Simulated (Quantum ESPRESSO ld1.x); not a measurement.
Values are calculated unless marked as measured or tabulated.
Task: These are the eigenvalues of the occupied orbitals of an atom or ion with whole-number occupations (eV). Level of theory: scalar-relativistic Kohn-Sham, LDA (Slater exchange, VWN5 correlation), spin-polarised, spherical densities, point nucleus (ld1.x of Quantum ESPRESSO 7.5).

orbital  eigenvalue
1s down     -114339
1s up       -114339
2s up      -22393.7
2s down    -22393.2
2p up      -18895.8
2p down    -18895.3
3s up      -6629.83
3s down    -6621.16
3p up      -5654.85
3p down    -5645.80
3d up      -4801.06
3d down    -4793.88
4s up      -2588.85
4s down    -2576.76
4p up      -2255.84
4p down    -2244.55
4d up      -1925.22
4d down    -1914.08
4f up      -1589.76
4f down    -1577.01

Which element is it, and in what charge state? The configuration may be excited. Open shells, if any, are filled with parallel spins first.

Result: Z = 91, protactinium, charge +37: Pa37+ in [Kr] 4d10 4f8. The list shows which subshells hold electrons but not how many an open one holds; the 1s level, -4201.9 hartree, gives Z - s = 91.7 by -(Z - s)^2/2, which with screening and relativity narrows Z to a few neighbours, and the depths of the outer levels then fix element, charge and occupations together.

Time and hardware: the calculation behind this took 0.84 s of wall time on one thread (processor not recorded).
